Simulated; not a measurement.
Values are calculated unless marked as measured or tabulated.
How relativity changes the ionisation of the radium ion Ra3+ ([Hg] 6p5) to Ra4+ ([Hg] 6p4). Spin-unpolarised spherical Kohn-Sham, PBE, point nucleus unless stated (finite: rms radius 5.7211 fm), a radial shooting solver on a logarithmic mesh with Libxc functionals. A level marked "c x" has the speed of light scaled by that factor and shares open shells by 2j + 1; other Dirac levels either fill j = l - 1/2 first or share by 2j + 1.

level                               E(Ra3+) (hartree)  E(Ra4+) (hartree)  IE (eV)   HOMO  <r> HOMO (bohr)
non-rel.                                  -23096.4327        -23094.8285   43.654     6p            2.051
scalar-rel.                               -24972.4965        -24970.8640   44.423     6p            1.994
scalar-rel., finite nucleus               -24961.1345        -24959.5018   44.428     6p            1.994
Dirac, 2j+1 shares                        -25048.4458        -25046.7979   44.844  6p3/2            2.057
Dirac, low j first                        -25048.5222        -25046.9623   42.447  6p3/2            2.060
Dirac, 2j+1 shares, finite nucleus        -25036.8942        -25035.2460   44.848  6p3/2            2.056
Dirac, c x 1.25                           -24234.4958        -24232.8670   44.320  6p3/2            2.052
Dirac, c x 10                             -23111.9916        -23110.3870   43.662  6p3/2            2.051
Dirac, c x 100                            -23096.5880        -23094.9838   43.654  6p3/2            2.051

NIST Atomic Spectra Database: 41 eV (theoretical). The relativistic part of the total energy of Ra3+ is -1940 hartree (Dirac, 2j+1 shares, finite nucleus), 8.4 % of the non-relativistic value. Spin polarisation and multiplet splitting of open shells are left out at every level.

Beside tabulated values, note that relativity, absent from the non-relativistic runs, is large for the heavy elements, and spin-unpolarised runs miss the spin-polarisation part of the exchange energy of open shells, and scalar-relativistic runs lack spin-orbit coupling.

Run times: 18 timed runs behind this took 0.17 to 0.28 s of wall time each (median 0.24 s), on one thread (processor not recorded).
